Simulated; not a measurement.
Reactions of C$_{3}$H$_{9}$AlO$_{2}$, SMILES `C[CH](C)[Al]([OH])[OH]`.

Calculated with an electronic-structure code (gas phase, PBE0-D4/def2-TZVP geometries, no zero-point term in ΔE). CCSD(T)/CBS is the MP2 limit (def2-TZVPP, def2-QZVPP) plus CCSD(T) − MP2 in def2-TZVPP, frozen cores. This one scheme is used for every species. Functionals use def2-TZVPP. Elements past krypton have def2 core potentials. For Ge, Se, Te outer-core shells are correlated without core-valence functions, which leaves a few kJ/mol of doubt a bond. Scalar relativity is left out up to krypton. One conformer a species, not always the lowest.

```csv
reaction,ωB97M-V (kJ/mol),MP2/CBS(def2) (kJ/mol),B2PLYP (kJ/mol),PBE-D4 (kJ/mol),CCSD(T)/CBS(def2) (kJ/mol)
`C[CH](C)[Al]([OH])[OH]` + `[OH][Ge][F]` → `CC(C)[O][Ge][F]` + `[OH][AlH][OH]`,47,53,46,49,48
`C[CH](C)[Al]([OH])[OH]` + `BN` → `CC(C)BN` + `[OH][AlH][OH]`,-12,-13,-12,-10,-13
`C[CH](C)[Al]([OH])[OH]` + `N=C[SeH]` → `C/N=C/[SeH]` + `C[CH2][Al]([OH])[OH]`,7,7,1,3,7
`C[CH](C)[Al]([OH])[OH]` + H₂O → `[OH][Al]([OH])[OH]` + `CCC`,-154,-156,-165,-143,-154
`C[CH](C)[Al]([OH])[OH]` + `CC[TeH]` → `CC[Te]C` + `C[CH2][Al]([OH])[OH]`,-16,-25,-20,-18,-21
`C[CH](C)[Al]([OH])[OH]` + H–F → `[OH][Al]([OH])[F]` + `CCC`,-200,-201,-212,-189,-200
`C[CH](C)[Al]([OH])[OH]` + CH₃NH₂ → `C[NH][Al]([OH])[OH]` + `CCC`,-102,-107,-109,-95,-105
`C[CH](C)[Al]([OH])[OH]` + H₂Se → `C[SeH]` + `C[CH2][Al]([OH])[OH]`,-3,-4,-8,-4,-3
`C[CH](C)[Al]([OH])[OH]` + CH₃OH → `C[O][Al]([OH])[OH]` + `CCC`,-149,-153,-159,-139,-151
`C[CH](C)[Al]([OH])[OH]` + `[NH2][GeH2][OH]` → `[CH3][GeH]([NH2])[OH]` + `C[CH2][Al]([OH])[OH]`,-56,-59,-58,-54,-58
```

Largest T1 diagnostic: 0.015, for `[OH][Ge][F]`.

Wall-clock times of runs on species here (2 to 15 atoms): PBE-D4/def2-TZVPP single point (24 runs), 0.2 to 16 s each on 2 to 4 threads, plus one NVIDIA H100 GPU for 2 of the runs; PBE0-D4/def2-TZVP vibrational analysis (20 runs), 0.8 s to 3.7 min each on 2 to 4 threads. They ran on various AMD EPYC, Arm Neoverse and Intel Xeon processors (where recorded). Some hosts and some GPUs were shared, so the times are rough. The program was a development build.
